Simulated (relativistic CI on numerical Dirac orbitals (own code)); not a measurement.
## Radial parameters of Fm12+

Method of calculation: Dirac-Coulomb-Breit CI, separate exchange-only KLI orbitals for each configuration, a model potential for QED, unscaled Slater integrals (own radial code, finite nucleus).

Slater integrals F^k, G^k are unscaled and averaged over j, outside the closed core [Xe] 4f14 5d10 6s2; ζ comes from projecting the Hamiltonian with its Breit term on Σ l·s of the shell.

- 5f6.6p2: F^2(5f,5f) = 115240, F^4(5f,5f) = 77221, F^6(5f,5f) = 57486, ζ(5f) = 5656.1, F^2(6p,6p) = 83974, F^2(5f,6p) = 77378, G^2(5f,6p) = 41074, G^4(5f,6p) = 32817, ζ(6p) = 134590 cm⁻¹; <r>(5f) = 0.8874, <r^2>(5f) = 0.9041, <r>(6p) = 1.282, <r^2>(6p) = 1.827 (bohr units).
- 5f7.7s: F^2(5f,5f) = 115080, F^4(5f,5f) = 77129, F^6(5f,5f) = 57421, ζ(5f) = 5383.1, G^3(5f,7s) = 8931.2 cm⁻¹; <r>(5f) = 0.8896, <r^2>(5f) = 0.9082, <r>(7s) = 2.003, <r^2>(7s) = 4.428 (bohr units).

Averages of the first 2 configurations, taken without configuration mixing, which lowers the lowest level and can move excited configurations by several eV; other configurations of the list can lie among them:

| Configuration | Parity | States | Average energy above the lowest level (eV) |
| --- | --- | --- | --- |
| 5f6.6p2 | even | 45045 | 48.6 |
| 5f7.7s | odd | 6864 | 119.9 |

The run behind this took 13 s on one thread (processor not recorded).
